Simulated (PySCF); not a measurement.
H$_{2}$BFSe (SMILES FB[SeH]), singlet, geometry from GFN2-xTB; CASSCF(8,9)/def2-SVP run with PySCF.

Starting point, a job that works:

Input for PySCF:
```python
from pyscf import gto, scf, mcscf
import numpy

mol = gto.M(
    atom='''
B    -0.47773658   -0.88932171    0.68883713
F     0.47836115   -1.56361938    1.28189972
H    -1.58813161   -1.20366501    0.88176931
Se    0.02844956    0.55190639   -0.44187661
H    -1.29572082    0.95803059   -0.83924780
''',
    basis='def2-svp',
    verbose=4,
)

mf = scf.RHF(mol)
mf.kernel()
mc = mcscf.CASSCF(mf, 9, 8)
mc.fix_spin_(ss=0.0)
mc.kernel()
occ = numpy.linalg.eigvalsh(mc.fcisolver.make_rdm1(mc.ci, mc.ncas, mc.nelecas))[::-1]
ss = mc.fcisolver.spin_square(mc.ci, mc.ncas, mc.nelecas)[0]
print('natural occupations', occ.round(4), ' <S^2>', round(ss, 4))
```

It converges to -2524.89105 Eh.

Edit:
```diff
 mf.kernel()
-mc = mcscf.CASSCF(mf, 9, 8)
+mc = mcscf.CASSCF(mf, 8, 9)
 mc.fix_spin_(ss=0.0)
```

Question: Predict the outcome of the edited job.

Answer: The numbers of orbitals and electrons are swapped; PySCF takes orbitals first. The run stops with an error: `AssertionError`.

Edit:
```diff
 mf.kernel()
-mc = mcscf.CASSCF(mf, 9, 8)
+mc = mcscf.CASSCF(mf, 9, 9)
 mc.fix_spin_(ss=0.0)
```

Question: Predict the outcome of the edited job.

Answer: The active electrons leave an odd number for the core. The run stops with an error: `AssertionError`.
